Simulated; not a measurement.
Species: C10H16Ge2, SMILES `[CH3][Ge]1([CH3])[CH]=C[C]2=[C]1C=[CH][Ge]2([CH3])[CH3]` (charge 0, multiplicity 1).

**Question.** Give a relaxed geometry from PBE-D3(BJ)/def2-SVP run with an electronic-structure code.

**Answer.** the end point of this relaxation (outside a Z-matrix the atoms follow the SMILES, hydrogens last).
Bond lengths (Å): C1–Ge2 1.970, C1–H13 1.107, C1–H14 1.108, C1–H15 1.108, Ge2–C3 1.970, Ge2–C4 1.965, Ge2–C7 1.970, C3–H16 1.108, C3–H17 1.108, C3–H18 1.107, C4–C5 1.366, C4–H19 1.100, C5–C6 1.470, C5–H20 1.105, C6–C7 1.381, C6–Ge10 1.970, C7–C8 1.470, C8–C9 1.366, C8–H21 1.105, C9–Ge10 1.965, C9–H22 1.100, Ge10–C11 1.970, Ge10–C12 1.970, C11–H23 1.107, C11–H24 1.108, C11–H25 1.108, C12–H26 1.108, C12–H27 1.108, C12–H28 1.107. Bond angles (°): Ge2–C1–H13 110.1, Ge2–C1–H14 110.4, Ge2–C1–H15 110.2, H13–C1–H14 108.9, H13–C1–H15 108.8, H14–C1–H15 108.5, C1–Ge2–C3 110.5, C1–Ge2–C4 114.1, C1–Ge2–C7 113.8, C3–Ge2–C4 114.0, C3–Ge2–C7 113.8, C4–Ge2–C7 89.2, Ge2–C3–H16 110.4, Ge2–C3–H17 110.2, Ge2–C3–H18 110.1, H16–C3–H17 108.5, H16–C3–H18 108.9, H17–C3–H18 108.8, Ge2–C4–C5 107.6, Ge2–C4–H19 130.0, C5–C4–H19 122.4, C4–C5–C6 118.2, C4–C5–H20 122.3, C6–C5–H20 119.5, C5–C6–C7 117.9, C5–C6–Ge10 135.0, C7–C6–Ge10 107.1, Ge2–C7–C6 107.1, Ge2–C7–C8 135.0, C6–C7–C8 117.9, C7–C8–C9 118.2, C7–C8–H21 119.5, C9–C8–H21 122.3, C8–C9–Ge10 107.6, C8–C9–H22 122.4, Ge10–C9–H22 130.0, C6–Ge10–C9 89.2, C6–Ge10–C11 113.8, C6–Ge10–C12 113.8, C9–Ge10–C11 114.1, C9–Ge10–C12 114.0, C11–Ge10–C12 110.5, Ge10–C11–H23 110.1, Ge10–C11–H24 110.1, Ge10–C11–H25 110.4, H23–C11–H24 108.8, H23–C11–H25 108.9, H24–C11–H25 108.5, Ge10–C12–H26 110.2, Ge10–C12–H27 110.4, Ge10–C12–H28 110.1, H26–C12–H27 108.5, H26–C12–H28 108.8, H27–C12–H28 108.9.
